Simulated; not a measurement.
The gradient vanishes at this geometry of C2H4Ge (drawn as [CH]1=[CH][GeH2]1).

```xyz
7

C     -0.5589    -0.7906    -0.3624
C      0.5589    -0.7906     0.3624
Ge     0.0000     1.0022     0.0000
H     -1.2286    -1.5222    -0.7967
H      1.2286    -1.5222     0.7967
H     -0.6999     1.8117     1.0793
H      0.6999     1.8117    -1.0793
```
Charge 0, spin multiplicity 1.

Problem. Is this stationary point a minimum or a saddle point for frozen-core MP2/def2-TZVP, restricted? Give the evidence from the Hessian.

Solution. Minimum. Harmonic wavenumbers (cm⁻¹): 507, 559, 575, 636, 640, 655 (the lowest ones). The multiplicity was held at 1; other spin states were not compared, and one may lie lower.
